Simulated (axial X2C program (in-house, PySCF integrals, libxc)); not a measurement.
## Density and ELF of DbS

All values were computed with an in-house relativistic program for diatomic molecules. Spin-free means the one-electron spin-free X2C Hamiltonian. Basis: Db dyall-cv3z [15s16p12d9f4g], S dyall-av3z [9s8p3d2f] (cores contracted in-house); Gaussian nuclei, density fitting, unrestricted open shells. Masses: Db 268 u (mass number), S 31.972 u.

PBE0, without spin–orbit coupling, state M_S = 1/2, Λ = 2 (beyond evenly filled blocks: δ+α); Db at z = 0, S at z = 2.177 Å.

The maps cover the half plane through the axis: z from -2.4 to 4.2 Å along the bond, ρ from 0.15 to 2.25 Å away from it.

log10 of the density in e/bohr³:

```
 ρ\z  -2.4  -1.8  -1.2  -0.6   0.0   0.6   1.2   1.8   2.4   3.0   3.6   4.2
0.15  -3.1  -2.4  -1.4   0.1   2.1   0.0  -0.8  -0.2   0.6  -0.9  -1.8  -2.8
0.45  -3.1  -2.4  -1.6  -0.3   0.6  -0.3  -0.9  -0.7  -0.6  -1.1  -1.9  -2.9
0.75  -3.2  -2.5  -1.8  -0.9  -0.3  -0.9  -1.2  -0.9  -0.9  -1.3  -2.1  -3.0
1.05  -3.2  -2.6  -2.0  -1.4  -1.0  -1.3  -1.5  -1.3  -1.3  -1.7  -2.4  -3.2
1.35  -3.4  -2.8  -2.2  -1.7  -1.5  -1.7  -1.8  -1.7  -1.7  -2.1  -2.7  -3.4
1.65  -3.5  -2.9  -2.4  -2.0  -1.9  -2.0  -2.2  -2.1  -2.2  -2.5  -3.0  -3.7
1.95  -3.7  -3.1  -2.7  -2.3  -2.2  -2.4  -2.5  -2.5  -2.6  -2.9  -3.4  -4.0
2.25  -3.9  -3.4  -2.9  -2.7  -2.6  -2.7  -2.9  -3.0  -3.1  -3.3  -3.7  -4.3
```

Electron localisation function (collinear form, no current term, damped to 0 at low density):

```
 ρ\z  -2.4  -1.8  -1.2  -0.6   0.0   0.6   1.2   1.8   2.4   3.0   3.6   4.2
0.15  0.17  0.15  0.27  0.53  0.69  0.47  0.65  0.18  0.83  0.89  0.78  0.27
0.45  0.16  0.15  0.17  0.52  0.50  0.45  0.64  0.24  0.09  0.90  0.74  0.23
0.75  0.15  0.17  0.11  0.32  0.51  0.26  0.60  0.81  0.81  0.88  0.66  0.16
1.05  0.13  0.23  0.16  0.22  0.37  0.18  0.52  0.81  0.84  0.79  0.51  0.09
1.35  0.10  0.30  0.34  0.38  0.42  0.23  0.39  0.69  0.73  0.63  0.33  0.04
1.65  0.06  0.32  0.52  0.61  0.57  0.29  0.25  0.50  0.54  0.42  0.16  0.01
1.95  0.02  0.24  0.56  0.69  0.61  0.28  0.14  0.27  0.31  0.21  0.05  0.00
2.25  0.01  0.12  0.44  0.62  0.52  0.21  0.08  0.11  0.13  0.07  0.01  0.00
```

Axial spin density in 10⁻³ e/bohr³:

```
 ρ\z  -2.4  -1.8  -1.2  -0.6   0.0   0.6  1.2   1.8   2.4   3.0   3.6  4.2
0.15  -0.2  -0.5   0.6   2.6  27.5   5.0  0.4  -1.1  -0.1  -0.9  -0.2  0.0
0.45  -0.2  -0.5   0.3   6.9  -6.7   6.4  0.9  -3.0  -2.6  -1.1  -0.2  0.0
0.75  -0.2  -0.4   0.2  10.4  31.1  10.5  1.4  -2.1  -3.0  -0.9  -0.1  0.0
1.05  -0.1  -0.3   0.3   7.8  20.9   8.6  1.5  -0.7  -1.4  -0.5  -0.1  0.0
1.35  -0.1  -0.2   0.3   4.3   9.4   4.9  1.1  -0.1  -0.5  -0.2  -0.1  0.0
1.65  -0.1  -0.1   0.2   2.0   3.9   2.4  0.7   0.0  -0.2  -0.1   0.0  0.0
1.95   0.0  -0.1   0.1   0.8   1.5   1.1  0.4   0.1  -0.1   0.0   0.0  0.0
2.25   0.0   0.0   0.1   0.3   0.6   0.5  0.2   0.0   0.0   0.0   0.0  0.0
```

The state is a single determinant with fixed occupations, the lowest that a limited PBE0 search found. The functionals have no current-density term, which raises determinants with orbital currents, atoms included. The stretched end of a curve changes character and is left out.

The run behind this (2 atoms in its input) took 16 s of wall time on 2 threads of Arm Neoverse V1. The host was shared with other jobs.
